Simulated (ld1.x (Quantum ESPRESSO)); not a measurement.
## zinc (Zn): TM pseudisation with LDA (PZ), scalar-relativistic reference atom.

Zn (Z = 30), norm-conserving Troullier–Martins (Kleinman–Bylander form), made with ld1.x (Quantum ESPRESSO) 7.5 (LDA (PZ), scalar-relativistic). Core [Ar], reference 3d10 4s0.5 4p0 (charge +1.5). Waves: 4s (bound): rc 1.40 bohr; 4p (bound, empty): rc 2.25 bohr; 3d (bound): rc 1.10 bohr. Local part: the d channel. Core correction: none.

All-electron outer shells of the reference configuration (LDA (PZ), scalar-relativistic, ld1.x):

| shell | level (eV) | outermost node (bohr) | outermost maximum (bohr) |
| --- | --- | --- | --- |
| 3p | -98.49 | 0.25 | 0.59 |
| 3d | -25.52 | – | 0.56 |
| 4s | -18.76 | 0.84 | 1.94 |
| 4p | -11.82 | 0.91 | 2.37 |

Problem. Does the generator finish with these settings?

Solution. Yes, a potential is produced and its reference levels are reproduced.

Problem. Estimate the cutoffs (Ry, on a coarse ladder) from which the occupation-weighted sum of valence levels, in a spherical-Bessel basis at the reference potential, stays within 10 and 1 mRy of its value at 400 Ry.

Solution. 200 Ry and over 300 Ry.

Problem. Does the potential have ghost states?

Solution. Ghost states, extra bound levels that the all-electron valence spectrum of the same l lacks: s at -308.2 eV, p at -182.6 eV. A true bound ghost makes a file unfit for plane-wave use.

Problem. Which valence shell sets the plane-wave cutoff?

Solution. 3d: its level needs 200 Ry to come within 1 mRy, against 70 Ry for 4s.

Problem. Tests: 3d10 4s2 4p0; 3d10 4s1 4p0; 3d10 4s0 4p0; 3d9 4s0 4p0; 3d10 4s0 4p1; 3d9 4s2 4p1; 3d10 4s0 4p2. Which has the largest error in its energy relative to the reference configuration, and how large is it?

Solution. 3d9 4s2 4p1, with -238 meV (all-electron minus pseudo) on -6.10 eV.

Time and hardware: the calculation behind this took 1.4 s of wall time on one thread (processor not recorded).
